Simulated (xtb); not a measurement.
xtb input (GFN1-xTB):

```bash
xtb mol.xyz --gfn 1 --sp --chrg 1 --uhf 0
```
mol.xyz:
```
4

F     -1.90484661    -1.05629693     0.00370976
C     -1.21809705     0.00093282    -0.01148083
F     -1.90281836     1.05921285    -0.03959781
I      0.78448240    -0.00060076     0.00739391
```

Output:

```
-----------------------------------------------------------
     |                   =====================                   |
     |                           x T B                           |
     |                   =====================                   |
     |                         S. Grimme                         |
     |          Mulliken Center for Theoretical Chemistry        |
     |                    University of Bonn                     |
      -----------------------------------------------------------

   xtb is free software: you can redistribute it and/or modify it under
   the terms of the GNU Lesser General Public License as published by
   the Free Software Foundation, either version 3 of the License, or
   (at your option) any later version.

   xtb is distributed in the hope that it will be useful,
   but WITHOUT ANY WARRANTY; without even the implied warranty of
   MERCHANTABILITY or FITNESS FOR A PARTICULAR PURPOSE.  See the
   GNU Lesser General Public License for more details.

   Cite this work as:
   * C. Bannwarth, E. Caldeweyher, S. Ehlert, A. Hansen, P. Pracht,
     J. Seibert, S. Spicher, S. Grimme, WIREs Comput. Mol. Sci., 2020, 11,
     e01493. DOI: 10.1002/wcms.1493

   for GFN2-xTB:
   * C. Bannwarth, S. Ehlert and S. Grimme., J. Chem. Theory Comput., 2019,
     15, 1652-1671. DOI: 10.1021/acs.jctc.8b01176
   for GFN1-xTB:
   * S. Grimme, C. Bannwarth, P. Shushkov, J. Chem. Theory Comput., 2017,
     13, 1989-2009. DOI: 10.1021/acs.jctc.7b00118
   for GFN0-xTB:
   * P. Pracht, E. Caldeweyher, S. Ehlert, S. Grimme, ChemRxiv, 2019, preprint.
     DOI: 10.26434/chemrxiv.8326202.v1
   for GFN-FF:
   * S. Spicher and S. Grimme, Angew. Chem. Int. Ed., 2020, 59, 15665-15673.
     DOI: 10.1002/anie.202004239

   for ALPB and GBSA implicit solvation:
   * S. Ehlert, M. Stahn, S. Spicher, S. Grimme, J. Chem. Theory Comput.,
     2021, 17, 4250-4261. DOI: 10.1021/acs.jctc.1c00471

   for ddCOSMO and CPCM-X implicit solvation:
   * M. Stahn, S. Ehlert, S. Grimme, J. Phys. Chem. A,
     2023, XX, XXXX-XXXX. DOI: 10.1021/acs.jpca.3c04382

   for DFT-D4:
   * E. Caldeweyher, C. Bannwarth and S. Grimme, J. Chem. Phys., 2017,
     147, 034112. DOI: 10.1063/1.4993215
   * E. Caldeweyher, S. Ehlert, A. Hansen, H. Neugebauer, S. Spicher,
     C. Bannwarth and S. Grimme, J. Chem. Phys., 2019, 150, 154122.
     DOI: 10.1063/1.5090222
   * E. Caldeweyher, J.-M. Mewes, S. Ehlert and S. Grimme, Phys. Chem. Chem. Phys.
     2020, 22, 8499-8512. DOI: 10.1039/D0CP00502A

   for sTDA-xTB:
   * S. Grimme and C. Bannwarth, J. Chem. Phys., 2016, 145, 054103.
     DOI: 10.1063/1.4959605

   in the mass-spec context:
   * V. Asgeirsson, C. Bauer and S. Grimme, Chem. Sci., 2017, 8, 4879.
     DOI: 10.1039/c7sc00601b
   * J. Koopman and S. Grimme, ACS Omega 2019, 4, 12, 15120-15133.
     DOI: 10.1021/acsomega.9b02011

   for metadynamics refer to:
   * S. Grimme, J. Chem. Theory Comput., 2019, 155, 2847-2862
     DOI: 10.1021/acs.jctc.9b00143

   for SPH calculations refer to:
   * S. Spicher and S. Grimme, J. Chem. Theory Comput., 2021, 17, 1701-1714
     DOI: 10.1021/acs.jctc.0c01306

   for ONIOM refer to:
   * C. Plett, A. Katbashev, S. Ehlert, S. Grimme, M. Bursch,
     Phys. Chem. Chem. Phys., 2023, 25, 17860-17868. DOI: 10.1039/D3CP02178E

   for DIPRO refer to:
   * J. Kohn, N. Gildemeister, S. Grimme, D. Fazzi, A. Hansen,
     J. Chem. Phys., 2023, just accepted.

   for PTB refer to:
   * S. Grimme, M. Mueller, A. Hansen, J. Chem. Phys., 2023, 158, 124111.
     DOI: 10.1063/5.0137838

   with help from (in alphabetical order)
   P. Atkinson, C. Bannwarth, F. Bohle, G. Brandenburg, E. Caldeweyher
   M. Checinski, S. Dohm, S. Ehlert, S. Ehrlich, I. Gerasimov, C. Hölzer
   A. Katbashev, J. Kohn, J. Koopman, C. Lavigne, S. Lehtola, F. März, M. Müller,
   F. Musil, H. Neugebauer, J. Pisarek, C. Plett, P. Pracht, F. Pultar,
   J. Seibert, P. Shushkov, S. Spicher, M. Stahn, M. Steiner, T. Strunk,
   J. Stückrath, T. Rose, and J. Unsleber

   ID    Z sym.   atoms
    1    9 F      1, 3
    2    6 C      2
    3   53 I      4

           -------------------------------------------------
          |                Calculation Setup                |
           -------------------------------------------------

           -------------------------------------------------
          |                 G F N 1 - x T B                 |
           -------------------------------------------------

        Reference                      10.1021/acs.jctc.7b00118
      * Hamiltonian:
        H0-scaling (s, p, d)           1.850000    2.250000    2.000000
        zeta-weighting                 0.000000
      * Dispersion:
        s8                             2.400000
        a1                             0.630000
        a2                             5.000000
        s9                             0.000000
      * Repulsion:
        kExp                           1.500000
        rExp                           1.000000
      * Coulomb:
        alpha                          2.000000
        third order                    atomic
        anisotropic                    false
      * Halogen bond correction:
        rad-scale                      1.300000
        damping                        0.440000

          ...................................................
          :                      SETUP                      :
          :.................................................:
          :  # basis functions                  22          :
          :  # atomic orbitals                  21          :
          :  # shells                            9          :
          :  # electrons                        24          :
          :  # halogen bonds                     0          :
          :  max. iterations                   250          :
          :  Hamiltonian                  GFN1-xTB          :
          :  restarted?                      false          :
          :  GBSA solvation                  false          :
          :  PC potential                    false          :
          :  electronic temp.          300.0000000     K    :
          :  accuracy                    1.0000000          :
          :  -> integral cutoff          0.2500000E+02      :
          :  -> integral neglect         0.1000000E-07      :
          :  -> SCF convergence          0.1000000E-05 Eh   :
          :  -> wf. convergence          0.2000000E-04 e    :
          :  Broyden damping             0.4000000          :
          :  net charge                          1          :
          :  unpaired electrons                  0          :
          ...................................................

 iter      E             dE          RMSdq      gap      omega  full diag
   1    -15.3686042 -0.153686E+02  0.854E+00    6.34       0.0  T
   2    -15.6298826 -0.261278E+00  0.780E+00    1.67       1.0  T
   3    -15.8006208 -0.170738E+00  0.240E+00    3.65       1.0  T
   4    -15.7501827  0.504381E-01  0.345E+00    2.02       1.0  T
   5    -15.8002372 -0.500545E-01  0.159E+00    2.48       1.0  T
   6    -15.8140846 -0.138474E-01  0.101E-01    3.02       1.0  T
   7    -15.8141373 -0.526594E-04  0.432E-02    3.00       1.2  T
   8    -15.8141449 -0.763927E-05  0.195E-02    2.99       2.6  T
   9    -15.8141469 -0.194148E-05  0.115E-03    2.99      43.4  T
  10    -15.8141469 -0.701361E-08  0.163E-04    2.99     306.7  T
  11    -15.8141469 -0.145779E-09  0.194E-05    2.99    2574.1  T

   *** convergence criteria satisfied after 11 iterations ***

         #    Occupation            Energy/Eh            Energy/eV
      -------------------------------------------------------------
         1        2.0000           -1.2365277             -33.6476
       ...           ...                  ...                  ...
         6        2.0000           -0.9530766             -25.9345
         7        2.0000           -0.9509983             -25.8780
         8        2.0000           -0.8948591             -24.3504
         9        2.0000           -0.8815385             -23.9879
        10        2.0000           -0.8451420             -22.9975
        11        2.0000           -0.7794164             -21.2090
        12        2.0000           -0.7658752             -20.8405 (HOMO)
        13                         -0.6561118             -17.8537 (LUMO)
        14                         -0.5656229             -15.3914
        15                         -0.4009532             -10.9105
        16                         -0.4005408             -10.8993
        17                         -0.3995298             -10.8718
       ...                                ...                  ...
        21                          0.0560187               1.5243
      -------------------------------------------------------------
                  HL-Gap            0.1097634 Eh            2.9868 eV
             Fermi-level           -0.7109935 Eh          -19.3471 eV

 SCC (total)                   0 d,  0 h,  0 min,  0.005 sec
 SCC setup                      ...        0 min,  0.000 sec (  2.244%)
 Dispersion                     ...        0 min,  0.000 sec (  1.350%)
 classical contributions        ...        0 min,  0.000 sec (  0.617%)
 integral evaluation            ...        0 min,  0.001 sec ( 23.192%)
 iterations                     ...        0 min,  0.002 sec ( 36.168%)
 molecular gradient             ...        0 min,  0.002 sec ( 31.840%)
 printout                       ...        0 min,  0.000 sec (  3.786%)

         :::::::::::::::::::::::::::::::::::::::::::::::::::::
         ::                     SUMMARY                     ::
         :::::::::::::::::::::::::::::::::::::::::::::::::::::
         :: total energy             -15.761327721794 Eh    ::
         :: gradient norm              0.024098967375 Eh/a0 ::
         :: HOMO-LUMO gap              2.986815085590 eV    ::
         ::.................................................::
         :: SCC energy               -15.814146884047 Eh    ::
         :: -> electrostatic           0.200702718107 Eh    ::
         :: repulsion energy           0.053734117774 Eh    ::
         :: dispersion energy         -0.000914955521 Eh    ::
         :: halogen bond corr.         0.000000000000 Eh    ::
         :: add. restraining           0.000000000000 Eh    ::
         :: total charge               1.000000000000 e     ::
         :::::::::::::::::::::::::::::::::::::::::::::::::::::

           -------------------------------------------------
          |                Property Printout                |
           -------------------------------------------------

    * Orbital Energies and Occupations

         #    Occupation            Energy/Eh            Energy/eV
      -------------------------------------------------------------
         1        2.0000           -1.2365277             -33.6476
         2        2.0000           -1.2337858             -33.5730
         3        2.0000           -1.2318521             -33.5204
         4        2.0000           -1.0046127             -27.3369
         5        2.0000           -0.9583575             -26.0782
         6        2.0000           -0.9530766             -25.9345
         7        2.0000           -0.9509983             -25.8780
         8        2.0000           -0.8948591             -24.3504
         9        2.0000           -0.8815385             -23.9879
        10        2.0000           -0.8451420             -22.9975
        11        2.0000           -0.7794164             -21.2090
        12        2.0000           -0.7658752             -20.8405 (HOMO)
        13                         -0.6561118             -17.8537 (LUMO)
        14                         -0.5656229             -15.3914
        15                         -0.4009532             -10.9105
Note: The following floating-point exceptions are signalling: IEEE_DENORMAL
normal termination of xtb
        16                         -0.4005408             -10.8993
        17                         -0.3995298             -10.8718
        18                         -0.3435594              -9.3487
        19                         -0.1993943              -5.4258
        20                         -0.0754972              -2.0544
        21                          0.0560187               1.5243
      -------------------------------------------------------------
                  HL-Gap            0.1097634 Eh            2.9868 eV
             Fermi-level           -0.7109935 Eh          -19.3471 eV

  Mulliken/CM5 charges         n(s)   n(p)   n(d)
     1F    -0.03678 -0.06371   1.785  5.252  0.000
     2C     0.64462  0.66079   1.065  2.290  0.000
     3F    -0.03678 -0.06371   1.785  5.252  0.000
     4I     0.42894  0.46662   1.978  4.613 -0.020

Wiberg/Mayer (AO) data.
largest (>0.10) Wiberg bond orders for each atom

 ---------------------------------------------------------------------------
     #   Z sym  total        # sym  WBO       # sym  WBO       # sym  WBO
 ---------------------------------------------------------------------------
     1   9 F    1.406 --     2 C    1.211     4 I    0.106
     2   6 C    3.738 --     4 I    1.316     1 F    1.211     3 F    1.211
     3   9 F    1.406 --     2 C    1.211     4 I    0.106
     4  53 I    1.528 --     2 C    1.316     1 F    0.106     3 F    0.106
 ---------------------------------------------------------------------------

Topologies differ in total number of bonds
Writing topology from bond orders to xtbtopo.mol

 dipole moment from electron density (au)
     X       Y       Z
  -0.5305   0.0004  -0.0050  total (Debye):    1.348

           -------------------------------------------------
          | TOTAL ENERGY              -15.761327721794 Eh   |
          | GRADIENT NORM               0.024098967375 Eh/α |
          | HOMO-LUMO GAP               2.986815085590 eV   |
           -------------------------------------------------

------------------------------------------------------------------------
------------------------------------------------------------------------
 total:
 SCF:
```
